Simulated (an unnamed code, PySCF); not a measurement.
Noncovalent pair: GeH4 (SMILES [GeH4]) (first 5 atoms) with CH6Si (SMILES C[SiH3]); geometry from B3LYP-D3(BJ)/def2-TZVP, rigid monomers moved along the line of their centres of mass till Ge1···H10 is 4.35 Å.
(charge 0, multiplicity 1):
```xyz
13

Ge     0.187    -0.150     0.205
H      0.703    -1.195     1.205
H      0.869    -0.358    -1.155
H      0.497     1.258     0.732
H     -1.333    -0.312     0.045
C     -1.367     0.396     5.180
Si     0.384    -0.004     5.722
H     -1.530     1.475     5.155
H     -2.093    -0.039     5.870
H     -1.575     0.000     4.184
H      1.374     0.651     4.835
H      0.621    -1.468     5.686
H      0.614     0.473     7.108
```

Counterpoise-corrected where a basis set is named; no monomer relaxation.

Cores are frozen in the correlated methods. Filled d and f shells under p-block atoms count as core. CBS(a, b) extrapolates the correlation energy as X⁻³ and adds the Hartree–Fock energy of set b.

Run with the unnamed code (Gaussian orbitals); PySCF for the dispersion terms. Each number belongs to the level named beside it.

PBE/def2-TZVPPD gives -0.13 kcal/mol for the interaction energy.

### Question
How do the other levels lie against it? Give each less PBE: PBE-D3(BJ)/def2-TZVPPD, r2SCAN/def2-TZVPPD, B3LYP/def2-TZVPPD, wB97M-V/def2-TZVPPD, MP2/CBS(def2-SVPD, def2-TZVPPD), MP2/CBS(def2-SVPD, def2-TZVPPD) + ΔCCSD(T)/def2-SVPD.

### Answer
PBE-D3(BJ)/def2-TZVPPD -0.41; r2SCAN/def2-TZVPPD 0.03; B3LYP/def2-TZVPPD 0.31; wB97M-V/def2-TZVPPD -0.24; MP2/CBS(def2-SVPD, def2-TZVPPD) -0.21; MP2/CBS(def2-SVPD, def2-TZVPPD) + ΔCCSD(T)/def2-SVPD -0.23 kcal/mol. 2 of 6 lie above PBE; the widest gap is to PBE-D3(BJ)/def2-TZVPPD.

The unnamed code is a first-principles code.
